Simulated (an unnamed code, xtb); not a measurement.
Species: KCl (charge 0, singlet). 
Geometry from a B3LYP-D3(BJ)/def2-TZVP (unnamed code) optimisation:
```
K
Cl 1 2.7015
```
Charge 0, spin multiplicity 1.

Harmonic wavenumbers from GFN2-xTB (xtb, at its own minimum), cm⁻¹: 213.

Question: Give the harmonic wavenumbers at B3LYP-D3(BJ)/def2-TZVP (unnamed code, finite differences of forces, unscaled).

Answer: 272 cm⁻¹. Zero-point energy 0.4 kcal/mol.

Question: From these and the geometry, give the ideal-gas thermochemistry at 298.15 K and 1 atm (rigid rotor, harmonic oscillator).

Answer: Point group C∞v, rotational symmetry number 1. Rotational constants 3.725, 3.725 GHz. S(trans) 38.84, S(rot) 16.73, S(vib) 1.58, S(elec, spin only) 0.00, S 57.2 cal/(mol K). H(298) - H(0) 2.36 kcal/mol; G - E(el) -14.3 kcal/mol.
